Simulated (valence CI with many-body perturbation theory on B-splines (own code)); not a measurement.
# Lr87+: one-electron terms

Computed by relativistic CI+MBPT: six valence electrons over a frozen Dirac-Fock core [Ne], radial functions for each j: 9 s, 9 p, 8 d, 6 f, 3 g, 1 h, with the one-electron correlation potential Σ1 (screened to all orders), the two-electron term Σ2, the three-electron term Σ3, Breit, model QED; selected single and double excitations, second order for the rest, scaled by the run's own slope (own B-spline code, finite nucleus).

The last digits are not significant, and no measured levels were compared; by estimate large intervals hold to a few tenths of a per cent, small ones and those within an open d or f shell to about a per cent. Among the levels kept, up to 1400 cm⁻¹ of a level comes from second order outside the variational space, and about a tenth of that is noise between levels of different J, which matters for small intervals.

These are the spectroscopic orbitals of the CI (the correlating ones are not listed), shaped by the core and the other valence electrons. h is the expectation value of the core's Dirac-Fock operator, without the valence repulsion; Σ1 is computed up to l = 3 at one energy for each symmetry, that of its lowest orbital but kept below the first core excitation, so for empty shells it is not the orbital's own correlation shift; Breit and QED include the response of the core, and the two lowest orbitals of each symmetry also the frequency dependence of Breit exchange, which makes a step in that column.

| Orbital | h (hartree) | Σ1 (cm⁻¹) | Breit (cm⁻¹) | QED (cm⁻¹) | ⟨r⟩ (bohr) |
| --- | --- | --- | --- | --- | --- |
| 3s1/2 | -598.48 | -9286 | 170075 | 150162 | 0.1168 |
| 4s1/2 | -320.5 | -3074 | 63509 | 58756 | 0.2213 |
| 5s1/2 | -198.69 | -1400 | 29598 | 28376 | 0.3606 |
| 6s1/2 | -134.97 | -760 | 16344 | 15816 | 0.5337 |
| 3p1/2 | -588.29 | -12665 | 286788 | 32329 | 0.1082 |
| 4p1/2 | -316.34 | -4185 | 107624 | 12525 | 0.2140 |
| 5p1/2 | -196.62 | -1919 | 49676 | 6071 | 0.3544 |
| 6p1/2 | -133.8 | -1046 | 27496 | 3392 | 0.5286 |
| 3p3/2 | -516.42 | -8236 | 117676 | 32980 | 0.1257 |
| 4p3/2 | -287.02 | -2999 | 46713 | 13452 | 0.2377 |
| 5p3/2 | -181.99 | -1435 | 27478 | 6715 | 0.3843 |
| 6p3/2 | -125.48 | -801 | 15567 | 3826 | 0.5646 |
| 3d3/2 | -505.8 | -11294 | 111822 | -1131 | 0.1062 |
| 4d3/2 | -282.93 | -3312 | 41821 | 112 | 0.2202 |
| 5d3/2 | -179.98 | -1497 | 20166 | 169 | 0.3680 |
| 3d5/2 | -491.43 | -8365 | 52384 | 5248 | 0.1112 |
| 4d5/2 | -276.74 | -2420 | 18922 | 2626 | 0.2263 |
| 5d5/2 | -176.8 | -1096 | 9545 | 1422 | 0.3755 |
| 4f5/2 | -274.71 | -2437 | 3941 | -803 | 0.1959 |
| 5f5/2 | -175.77 | -1204 | 2727 | -401 | 0.3462 |
| 4f7/2 | -272.01 | -2151 | 1435 | 573 | 0.1990 |
| 5f7/2 | -174.38 | -1050 | 976 | 302 | 0.3498 |
| 5g7/2 | -174.14 |  | 85.2 | -224 | 0.3071 |
| 5g9/2 | -173.33 |  | 25.1 | 173 | 0.3093 |

Among the shells of the start configuration 3s2 3p4, Σ1 is largest in size for 3p1/2, where it is 0.0098 % of h.

Lowest root of each symmetry, sizes in configuration state functions:

| J | Parity | Roots | Reference | Variational | Second order | Change by selected CI (cm⁻¹) | Change by second order (cm⁻¹) |
| --- | --- | --- | --- | --- | --- | --- | --- |
| 0 | even | 5 | 18 | 42434 | 199870 | -52143 | -5 |
| 1 | even | 7 | 32 | 58742 | 630475 | -75442 | -467 |
| 2 | even | 10 | 47 | 59999 | 1279968 | -44102 | -365 |
| 3 | even | 5 | 35 | 54721 | 1053305 | -70500 | -977 |
| 4 | even | 5 | 26 | 59991 | 1350245 | -75377 | -823 |
| 0 | odd | 4 | 31 | 45896 | 191030 | -52473 | -8 |
| 1 | odd | 9 | 81 | 59108 | 806256 | -51916 | -374 |
| 2 | odd | 10 | 102 | 55151 | 1199408 | -50874 | -981 |
| 3 | odd | 8 | 95 | 54264 | 1059024 | -52595 | -830 |
| 4 | odd | 5 | 68 | 55799 | 1006178 | -50522 | -614 |
| 5 | odd | 2 | 38 | 51735 | 815569 | -43319 | -542 |

The calculation behind this took 8.7 min of wall time on one thread of Intel Xeon at 2.3 GHz. The host was shared with other jobs, which can slow a run.
